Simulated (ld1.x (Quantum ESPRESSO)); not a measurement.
**gallium: PAW pseudisation with PBEsol, non-relativistic reference atom.**

The input file (ld1.x (Quantum ESPRESSO) 7.5):

```
&input
   title='Ga', zed=31., rel=0, dft='PBESOL', iswitch=3,
   config='[Ar] 3d10 4s2 4p1',
   nld=2, rlderiv=2.55, eminld=-3.0, emaxld=5.0, deld=0.02
 /
 &inputp
   pseudotype=3, lpaw=.true., tm=.true., lloc=-2, rcloc=1.80,
   nlcc=.true., rcore=1.05,
   which_augfun='PSQ', rmatch_augfun_nc=.true.,
   file_pseudopw='Ga.UPF', file_wfcaegen='ae.wfc', file_wfcncgen='nc.wfc', file_beta='beta', file_chi='chi', file_wfcusgen='us.wfc'
 /
4
4S  1  0   2.00   0.00  1.10  1.45  0.0
4S  1  0   0.00   1.85  1.10  1.45  0.0
4P  2  1   1.00   0.00  1.85  2.35  0.0
4P  2  1   0.00   1.25  1.85  2.35  0.0
 &test
   configts(1)='4s2 4p1'
 /
```

Command:

```bash
ld1.x < Ga.in > Ga.out
```

Output (shortened: banner, matrices, multipoles, cross overlaps and the repeated all-electron block are left out):

```
[... start of the log left out ...]
     Expected ecutrho=     244.7835 due to l1=  0   l2=  1

     Estimated PAW energy = -148.727658 Ryd

     ------------------- End of pseudopotential generation -------------------

     Computing logarithmic derivative in   2.54666

       Warning: n=1, l=0 expected 0 nodes, found 1
       Setting wfc to zero for this iteration
       (This warning will only be printed once per wavefunction)

       Zero norm: self consistency problem; state:  1 (l=  0, j=0.0)
       Zero norm: self consistency problem; state:  1 (l=  0, j=0.0)
       Zero norm: self consistency problem; state:  1 (l=  0, j=0.0)

       Warning: n=2, l=1 expected 0 nodes, found 1
       Setting wfc to zero for this iteration
       (This warning will only be printed once per wavefunction)

       Zero norm: self consistency problem; state:  2 (l=  1, j=0.0)
       Zero norm: self consistency problem; state:  1 (l=  0, j=0.0)
       Zero norm: self consistency problem; state:  2 (l=  1, j=0.0)
       Zero norm: self consistency problem; state:  1 (l=  0, j=0.0)
       Zero norm: self consistency problem; state:  2 (l=  1, j=0.0)
       Zero norm: self consistency problem; state:  1 (l=  0, j=0.0)
       Zero norm: self consistency problem; state:  2 (l=  1, j=0.0)

 %%%%%%%%%%%%%%%%%%%%%%%%%%%%%%%%%%%%%%%%%%%%%%%%%%%%%%%%%%%%%%%%%%%%%%%%%%%%%%
     Error in routine run_pseudo (1):
     Errors in PS-KS equation
 %%%%%%%%%%%%%%%%%%%%%%%%%%%%%%%%%%%%%%%%%%%%%%%%%%%%%%%%%%%%%%%%%%%%%%%%%%%%%%

     stopping ...
```

The run stopped because the pseudo-atom solver did not find the valence states with the expected number of nodes, which is the usual sign of a ghost state.

The run took about 0.31 s on one core of a shared server CPU.
